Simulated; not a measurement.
Results of a calculation; reference values are marked as such.
Trend from Hf4+ to Rn4+: ionisation energy by Delta-SCF between NIST ground configurations, and size. Level of theory: scalar-relativistic Kohn-Sham, PBE, spin-polarised, spherical densities, finite nucleus; open shells are filled with parallel spins first (spin-orbit coupling, left out, can overturn this in heavy ions); Fermi nuclear charge, rms radius of each element as measured or else 0.836 A^(1/3) + 0.57 fm (a radial shooting solver on a logarithmic mesh with Libxc functionals).

species       configuration  configuration of the ion  IE (eV)  NIST (eV)       kind  -e(HOMO) (eV)  r at 0.001 e/bohr^3 (bohr)
Hf4+              [Xe] 4f14                 [Xe] 4f13   69.494      68.37  semi-emp.    57.920 (4f)                        2.88
Ta4+          [Xe] 4f14 5d1                 [Xe] 4f14   47.789      48.27  semi-emp.    41.588 (5d)                        3.06
W4+           [Xe] 4f14 5d2             [Xe] 4f14 5d1   50.749       51.6  semi-emp.    44.312 (5d)                        3.14
Re4+          [Xe] 4f14 5d3             [Xe] 4f14 5d2   53.629         52     theory    46.964 (5d)                        3.17
Os4+          [Xe] 4f14 5d4             [Xe] 4f14 5d3   56.442         55     theory    49.555 (5d)                        3.16
Ir4+          [Xe] 4f14 5d5             [Xe] 4f14 5d4   59.199         57     theory    52.095 (5d)                        3.14
Pt4+          [Xe] 4f14 5d6             [Xe] 4f14 5d5   57.784         56     theory    50.816 (5d)                        3.13
Au4+          [Xe] 4f14 5d7             [Xe] 4f14 5d6   60.866         60     theory    53.646 (5d)                        3.11
Hg4+          [Xe] 4f14 5d8             [Xe] 4f14 5d7   63.846       61.2       exp.    56.387 (5d)                        3.07
Tl4+          [Xe] 4f14 5d9             [Xe] 4f14 5d8   66.745       62.6       exp.    59.056 (5d)                        3.04
Pb4+         [Xe] 4f14 5d10             [Xe] 4f14 5d9   69.581       68.8  semi-emp.    61.670 (5d)                        3.00
Bi4+     [Xe] 4f14 5d10 6s1            [Xe] 4f14 5d10   56.786      54.86       exp.    51.408 (6s)                        3.20
Po4+                   [Hg]        [Xe] 4f14 5d10 6s1   59.359         57     theory    53.828 (6s)                        3.28
At4+               [Hg] 6p1                      [Hg]   47.338     50.390  semi-emp.    42.530 (6p)                        3.48
Rn4+               [Hg] 6p2                  [Hg] 6p1   50.648         53     theory    45.580 (6p)                        3.54

Reference values: NIST Atomic Spectra Database (exp. = measured, semi-emp. = semi-empirical, theory = theoretical value adopted there). Open shells are spherical and high-spin; term and fine-structure splittings are not resolved. Spin-orbit splitting is averaged out at the scalar-relativistic level.

Cost: 30 timed runs behind this needed 0.25 to 0.29 s of wall time each (median 0.27 s), on one thread (processor not recorded).
